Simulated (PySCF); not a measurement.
Compound: C₃H₁₀Al₂Cl₂.
SMILES: `C[CH](C)[AlH-]1[Cl+][AlH2-][Cl+]1`

A PySCF run (density fitting, gas phase, GFN2-xTB geometry) gave HOMO -8.77 eV, LUMO 0.21 eV, dipole 0.97 D and E = -1525.189 Eh.

Question: Which of these levels was it?
A. PBE0/pcSseg-1
B. CAM-B3LYP/def2-SVPD
C. PBE0/MINI
D. PBE0/pcSseg-0

Answer: B. It is CAM-B3LYP/def2-SVPD. All candidates on this geometry:

| level and settings | kind | basis functions | SCF cycles | E (Eh) | HOMO (eV) | LUMO (eV) | dipole (D) |
| --- | --- | --- | --- | --- | --- | --- | --- |
| PBE0/pcSseg-1 | global hybrid | 197 | 12 | -1524.9833 | -7.50 | -0.61 | 0.99 |
| PBE0/pcSseg-0, fitting basis def2-qzvpp-jkfit | global hybrid | 99 | 9 | -1523.1803 | -7.84 | -0.71 | 1.15 |
| PBE0/MINI | global hybrid | 61 | 11 | -1516.8122 | -9.38 | -1.79 | 1.23 |
| CAM-B3LYP/def2-SVPD | range-separated hybrid | 242 | 12 | -1525.1887 | -8.77 | 0.21 | 0.97 |

The nearest other candidate, by the summed differences of HOMO and LUMO, is PBE0/pcSseg-0: its HOMO differs by +0.93 eV and its LUMO by -0.92 eV. Cycle counts include a coarse-grid stage where the run had one.

Shape of the structure used: `[CH3:1][CH:2]([CH3:3])[AlH-:4]1[Cl+:5][AlH2-:6][Cl+:7]1`: C1–C2–Al4–Cl5 167°.

Wall time of the runs with 17 atoms in the input: PBE0/MINI NMR shielding, 6.2 s; PBE0/pcSseg-0 NMR shielding, 12 s; PBE0/pcSseg-1 NMR shielding, 36 s; TDDFT CAM-B3LYP/def2-SVPD, 78 s. They ran on one thread of AMD EPYC 7B13 (where recorded). This isn't a like-for-like benchmark. Some hosts were shared, so the times are rough.
